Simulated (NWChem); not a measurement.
```
                     SMILES    formula  geometry optimised at
-  ------------------------  ---------  ---------------------
A               [F][Sr][Cl]      SrClF          PBE0/def2-SVP
B        [F][In]([F])[SiH3]   InSiH3F2          PBE0/def2-SVP
C  [NH2][Ge]([OH])([OH])[F]   GeNH4O2F          PBE0/def2-SVP
D      [Cl][Bi]([TeH])[TeH]  BiH2Te2Cl          PBE0/def2-SVP
```

Task: Rank by dipole moment, lowest first, as NWChem gives it at PBE0/def2-SVP; def2 core potentials past Kr. Flexible species stand in one conformer each, which need not be the lowest.

Result: C (1.63 D), D (2.80 D), B (4.62 D), A (5.47 D)
